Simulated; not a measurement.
The numbers below are computed, except where a source is named.
The chlorine ion Cl2+, 15 electrons, occupied as [Ne] 3s2 3p3. Level of theory: scalar-relativistic Kohn-Sham, PBEsol, spin-polarised, spherical densities, finite nucleus; open shells are filled with parallel spins first; Fermi nuclear charge, rms radius 3.3654 fm (a radial shooting solver on a logarithmic mesh with Libxc functionals).

Normalised radial functions P(r) = r R(r), r in bohr:

| r | 2s up | 2p up |
|---|---|---|
| 0.009744 | 0.3193 | 0.0141 |
| 0.01239 | 0.3865 | 0.0221 |
| 0.01575 | 0.4617 | 0.0346 |
| 0.02002 | 0.5418 | 0.0538 |
| 0.02545 | 0.6211 | 0.0828 |
| 0.03235 | 0.6898 | 0.1260 |
| 0.04113 | 0.7333 | 0.1891 |
| 0.05186 | 0.7325 | 0.2751 |
| 0.06593 | 0.6638 | 0.3967 |
| 0.08382 | 0.5016 | 0.5561 |
| 0.1066 | 0.2289 | 0.7533 |
| 0.1355 | -0.1523 | 0.9784 |
| 0.1722 | -0.6076 | 1.2074 |
| 0.2189 | -1.0636 | 1.4004 |
| 0.2783 | -1.4165 | 1.5066 |
| 0.3509 | -1.5649 | 1.4844 |
| 0.4461 | -1.4706 | 1.3152 |
| 0.5672 | -1.1614 | 1.0246 |
| 0.721 | -0.7556 | 0.6834 |
| 0.9166 | -0.3936 | 0.3788 |
| 1.165 | -0.1572 | 0.1675 |
| 1.481 | -0.0452 | 0.0557 |
| 1.883 | -0.0086 | 0.0129 |
| 2.375 | -0.0011 | 0.0021 |
| 3.019 | -0.0001 | 0.0002 |
| 3.838 | 0.0000 | 0.0000 |
| 4.879 | 0.0000 | 0.0000 |

2s up: eigenvalue -279.96 eV, 1 radial node at r = 0.124 bohr, <r> = 0.445 bohr, 90 % of the charge inside 0.695 bohr. 2p up: eigenvalue -219.39 eV, 0 radial nodes, <r> = 0.407 bohr, 90 % of the charge inside 0.676 bohr.

Run time: the run behind this needed 0.1 s of wall time on one thread (processor not recorded).
